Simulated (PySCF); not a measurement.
C2H9BN (charge +1).
Bonds: C1–B2, B2–C3, B2–N4. Hydrogens: H5, H6, H7 on C1; H8, H9, H10 on C3; H11, H12, H13 on N4.

Computed, not measured: core-valence-separated Tamm–Dancoff BHandHLYP/aug-pcX-1 (pcseg-1 on H) in PySCF, non-relativistic, gas phase, PBE0-D3(BJ)/def2-SVP geometry. The energies are unshifted.

Question: Give energies, oscillator strengths and core holes at the B K edge.

Answer: 
| E (eV) | f | core hole on | main final orbital |
| --- | --- | --- | --- |
| 186.78 | 0.0987 | B2 | LUMO (93 %) |
| 191.50 | 0.0099 | B2 | LUMO+1 (88 %) |
| 193.21 | 0.0448 | B2 | LUMO+7 (30 %) |
| 193.51 | 0.0021 | B2 | LUMO+3 (69 %) |
| 193.62 | 0.0008 | B2 | LUMO+2 (85 %) |
| 193.74 | 0.0014 | B2 | LUMO+4 (60 %) |
| 194.56 | 0.0017 | B2 | LUMO+5 (67 %) |

The first line with a tenth or more of the strongest one's intensity is at 186.78 eV (f = 0.099), with the hole on B2 (three-coordinate boron). It is also the strongest listed.

Question: List the nitrogen K-edge absorption lines.

Answer: 
```
E (eV)       f  core hole on  main final orbital
401.86  0.0108            N4       LUMO+1 (84 %)
402.00  0.0002            N4         LUMO (94 %)
402.70  0.0488            N4       LUMO+3 (52 %)
402.79  0.0462            N4       LUMO+2 (48 %)
405.22  0.0219            N4       LUMO+4 (36 %)
405.58  0.0037            N4       LUMO+7 (38 %)
405.96  0.0000            N4       LUMO+2 (32 %)
```

The first line with a tenth or more of the strongest one's intensity is at 401.86 eV (f = 0.011), with the hole on N4 (boron-bound nitrogen). The strongest listed is at 402.70 eV (f = 0.049; N4).

Question: What does the C 1s absorption edge look like?

Answer: 
```tsv
E (eV)	f	core hole on	main final orbital
283.04	0.0013	C3	LUMO (98 %)
283.07	0.0011	C1	LUMO (98 %)
284.91	0.0029	C1/C3	LUMO+1 (2 roots, f summed)
286.10	0.0284	C3	spread
286.14	0.0353	C1	spread
286.21	0.0237	C1/C3	LUMO+4 (2 roots, f summed)
286.59	0.0598	C1/C3	spread (2 roots, f summed)
286.86	0.0082	C1	LUMO+3 (34 %)
```

The first line with a tenth or more of the strongest one's intensity is at 286.10 eV (f = 0.028), with the hole on C3 (sp3 carbon bound to boron). The strongest listed is at 286.59 eV (f = 0.060, sum of 2; C1/C3).

Roots within 0.03 eV whose holes lie on the same, on equivalent or on shared atoms are summed into one line, and the highest roots are left out, as the search may have cut off their partners. Final orbitals are the ground state's empty Kohn–Sham orbitals.

Question: What is the summed oscillator strength of the listed B K lines, and their intensity-weighted mean energy?

Answer: Σf = 0.159 over 7 lines from 186.78 to 194.56 eV; the weighted mean is 189.15 eV. The strongest line holds 62 % of the sum.

The list ends where the root search ended, not at a threshold.

Timing: the PySCF run behind this (13 atoms in its input) took 24 s (wall time) on one thread (processor not recorded).
